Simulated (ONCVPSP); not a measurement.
# Scattering properties, ONCV potential for fermium (Fm)

ONCVPSP 4.0.1 input, shortened (lines: element, Z, core and valence counts, functional; n l f; lmax; l rc ep ncon nbas qcut; lloc lpopt rc5 dvloc0; l nproj debl; icmod fcfact rcfact), PBE, fully relativistic:

```
  Fm 100.00   14    3        4      upf
    1    0    2.00
    2    0    2.00
    2    1    6.00
    3    0    2.00
    3    1    6.00
    3    2   10.00
    4    0    2.00
    4    1    6.00
    4    2   10.00
    4    3   14.00
    5    0    2.00
    5    1    6.00
    5    2   10.00
    5    3   11.00
    6    0    2.00
    6    1    6.00
    6    2    1.00
    2
    0    2.10    0.00    5    9    7.50
    1    2.55    0.00    3    6    4.40
    2    2.10    0.00    4    9    7.40
    2    5    2.10    0.00
    0    2    1.90
    1    2    3.70
    2    0    2.10
    3    5.00    1.20
```

Open shells are filled in proportion to 2j + 1.

In the s channel the program set the typed energies aside and used -2.882, 0.050 Ha.

The phase is arctan(r·R′/R) of the radial function R(r), unwrapped; energies in Ha, scanned from -4 to 5 Ha. A pole is an energy at which the radial function vanishes at the test radius. The pseudo phase is shifted by a multiple of π to meet the all-electron one at the reference energy, and phase errors are pseudo minus all-electron; the curves can meet again beyond the range given. Levels narrower than the energy grid can be missing from the lists of poles.

```
channel  radius (bohr)  reference energy (Ha)  poles, all-electron  poles, pseudo  unbroken range about the reference energy with phases within 0.05 rad  phase error 1 Ha above the reference energy (rad)
      s           2.13                  -2.88          -2.69, 3.37    -2.69, 3.43                                                        the whole range                                             +0.000
   p3/2           2.58                  -1.44          -1.23, 2.72    -1.23, 2.72                                                              below 0.1                                             -0.009
   p1/2           2.58                  -2.01          -1.92, 1.90    -1.92, 1.90                                                              below 4.0                                             +0.005
   d5/2           2.13                  -0.52                 1.10           0.98                                       not even at the reference energy                                             -0.018
   d3/2           2.13                  -0.56                 0.91           0.98                                       not even at the reference energy                                             +0.018
```

Note: ghosts flagged at negative energy: s at -293.5 eV; no localised positive-energy state flagged. A true bound ghost makes a file unfit for plane-wave use. The potential misses its own reference levels by up to 0.6 eV.

Phases in the p3/2 channel:

| E (Ha) | all-electron | pseudo |
| --- | --- | --- |
| -3.98 | 1.379 | 1.379 |
| -3.50 | 1.355 | 1.355 |
| -3.02 | 1.320 | 1.319 |
| -2.54 | 1.256 | 1.254 |
| -2.06 | 1.076 | 1.073 |
| -1.58 | -0.832 | -0.834 |
| -1.10 | -1.646 | -1.648 |
| -0.62 | -1.841 | -1.847 |
| -0.14 | -2.137 | -2.158 |
| 0.34 | -3.224 | -3.298 |
| 0.82 | -4.244 | -4.259 |
| 1.30 | -4.499 | -4.502 |
| 1.78 | -4.605 | -4.605 |
| 2.26 | -4.667 | -4.667 |
| 2.74 | -4.714 | -4.715 |
| 3.22 | -4.757 | -4.760 |
| 3.70 | -4.805 | -4.819 |
| 4.18 | -4.875 | -4.934 |
| 4.66 | -5.021 | -5.555 |

Timing: the ONCVPSP run behind this needed 5.4 s on one thread (processor not recorded).
